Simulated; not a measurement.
**Match the barriers**

Saddle point of CH5Cl3Si, singlet (SiHCl₃ ([Cl][SiH]([Cl])[Cl]) + CH₄ → CH₃Cl₃Si ([CH3][Si]([Cl])([Cl])[Cl]) + H₂; bonds formed: Si1–C7, H2–H6; bonds broken: Si1–H2, H6–C7), PBE0-D4/def2-TZVP structure:

```xyz
10
angstrom
Si -0.6016 0.7067 -0.0323
H -1.5043 -0.5823 -0.4370
Cl -1.0034 1.4360 -1.9067
Cl -1.8272 0.9103 1.6000
Cl 0.8464 2.1257 0.5218
H -0.4125 -0.8760 -0.2270
C 0.8904 -0.7966 0.0864
H 1.6090 -0.3905 -0.6227
H 0.7959 -1.8774 -0.1006
H 1.2074 -0.6558 1.1179
```

Basis: def2-TZVPP, with def2-QZVPP for the basis limit; cores frozen in the correlated methods. Extrapolation: Hartree–Fock as exp(−7.88 √X), correlation as X^−2.97. Four methods, as single points on the PBE0-D4 structures, gave these electronic barriers from the start structure: 2.894, 3.076, 3.397, 4.307 eV.

(1) The methods were, in alphabetical order, CCSD(T), HF, PBE-D4, PBE0-D4. Which gave which? (A judgement: the text doesn't fix the answer.)

No T1 diagnostic of these runs exceeds 0.010.

## Answers

(1) By the calculation: PBE-D4 2.894; PBE0-D4 3.076; CCSD(T) 3.397; HF 4.307 eV. For comparison, CCSD(T) at an estimated basis limit (MP2 extrapolated from triple and quadruple zeta, plus CCSD(T) − MP2 in triple zeta) gives 3.334 eV.

Labels in which every atom is bracketed show which atoms are joined, not bond orders.

For scale, one of the runs: CCSD(T)/def2-TZVPP, 269 basis functions, launched by `dft run in.yaml --threads 8 --pin off --events-out ev --progress --plain --max-ram 19148MiB`. Hardware: 8 CPU threads of an Intel Xeon, shared host. Wall time 2.5 min; peak host memory 6.3 GiB.
